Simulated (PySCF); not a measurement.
Screening by computed properties: pick the candidate that meets the target.

Species are written as SMILES; each is one conformer at its optimised geometry, gas phase, non-relativistic unless stated; the electronic structure was computed with PySCF and density fitting.

The conformers computed, where there is a choice (atom-mapped SMILES and torsion angles):
- `[H]/[N:9]=[CH:8]\[C:5](=[C:4]=[CH:3][C:2]#[N:1])[C:6]#[N:7]`: C4–C5–C8–N9 -178°
- `[CH2:1]=[C:2]=[C:3]=[C:4]([CH2:5][F:6])[C:7]([F:8])([F:9])[F:10]`: C3–C4–C5–F6 0°, C3–C4–C7–F8 -121°
- `[F:1][C:2]([F:3])=[C:4]([F:5])[C@@:6]1([F:7])[C@@H:8]2[CH2:9][C@H:10]12`: C2–C4–C6–F7 -1°

(1) Wanted: electronic spatial extent ⟨r²⟩ about the centre of nuclear charge between 1000 bohr² and 1500 bohr² (PBE0/def2-SVPD) and static isotropic polarisability below 90 au (PBE0/def2-SVPD), at GFN2-xTB geometries. Which candidate meets both?
A. `C=C=C=C(CF)C(F)(F)F`
B. `FC(F)=C(F)[C@@]1(F)[C@@H]2C[C@@H]21`
C. `C(#N)C(=C=CC#N)/C=N\[H]`
D. `o1ccc(c(c1)F)=O`

Answers

(1) B. Computed values:
```
                            species  electronic spatial extent ⟨r²⟩ about the centre of nuclear charge  static isotropic polarisability
                    o1ccc(c(c1)F)=O                                                          794 bohr²                          63.6 au
FC(F)=C(F)[C@@]1(F)[C@@H]2C[C@@H]21                                                         1417 bohr²                          70.0 au
            C(#N)C(=C=CC#N)/C=N\[H]                                                         1462 bohr²                          93.4 au
                C=C=C=C(CF)C(F)(F)F                                                         1587 bohr²                          86.8 au
```

Time and hardware: 4 timed runs behind this (TDDFT PBE0/def2-SVPD; inputs of 11 to 14 atoms) needed 12 to 81 s of wall time each, on one thread of various AMD EPYC and Arm Neoverse processors (where recorded). Some hosts were shared, so the times are rough.
